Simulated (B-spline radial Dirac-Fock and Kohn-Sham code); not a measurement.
Cm⁵⁺: photoemission with Cu Kα (8047.8 eV) photons

System: curium as Cm⁵⁺, configuration [Rn] 5f5.

These are calculated numbers from a B-spline atomic structure program; the model is Dirac-Hartree-Slater photoionisation with all multipoles and Dirac-Fock thresholds. The asymmetry parameter β is from the dipole term alone. Kinetic energies are from the vacuum level. Open shells are spread statistically over j, without multiplet splitting.

The last column is dσ/dΩ = σ/(4π) · [1 + β P₂(cos θ)] at θ = 0° from the polarisation vector of linearly polarised light.

```
  subshell  electrons  binding (eV)  kinetic (eV)  σ (kb)     β  dσ/dΩ (kb/sr)
   M1 (3s)          2        6419.0        1628.8    7.47  1.70           1.61
M2 (3p1/2)          2        6020.3        2027.5    11.3  1.42           2.18
M3 (3p3/2)          4        4920.3        3127.5    25.6  1.51           5.12
M4 (3d3/2)          4        4300.4        3747.4    26.3  1.24           4.70
M5 (3d5/2)          6        4085.5        3962.3    34.0  1.24           6.07
   N1 (4s)          2        1764.8        6283.0    2.59  1.77          0.570
N2 (4p1/2)          2        1582.1        6465.7    3.43  1.68          0.731
N3 (4p3/2)          4        1286.6        6761.2    6.82  1.73           1.48
N4 (4d3/2)          4         997.4        7050.4    5.44  1.42           1.05
N5 (4d5/2)          6         943.9        7103.9    7.01  1.31           1.29
N6 (4f5/2)          6         561.3        7486.5    1.43  0.94          0.221
N7 (4f7/2)          8         547.3        7500.5    1.72  0.89          0.260
   O1 (5s)          2         461.7        7586.1   0.733  1.78          0.162
O2 (5p1/2)          2         386.3        7661.5   0.894  1.71          0.193
O3 (5p3/2)          4         313.4        7734.4    1.70  1.76          0.374
O4 (5d3/2)          4         199.5        7848.3    1.12  1.44          0.218
O5 (5d5/2)          6         188.3        7859.5    1.43  1.31          0.263
O6 (5f5/2)       2.14         69.63        7978.2  0.0693  0.93         0.0106
O7 (5f7/2)       2.86         68.09        7979.7  0.0825  0.88         0.0124
   P1 (6s)          2         120.6        7927.2   0.168  1.78         0.0371
P2 (6p1/2)          2         94.40        7953.4   0.182  1.71         0.0393
P3 (6p3/2)          4         79.75        7968.0   0.333  1.77         0.0734
```

Branching ratios of the spin-orbit partners (statistical value in brackets): 3p 2.26 (2.00), 3d 1.29 (1.50), 4p 1.99 (2.00), 4d 1.29 (1.50), 4f 1.20 (1.33), 5p 1.91 (2.00), 5d 1.28 (1.50), 5f 1.19 (1.33), 6p 1.83 (2.00).
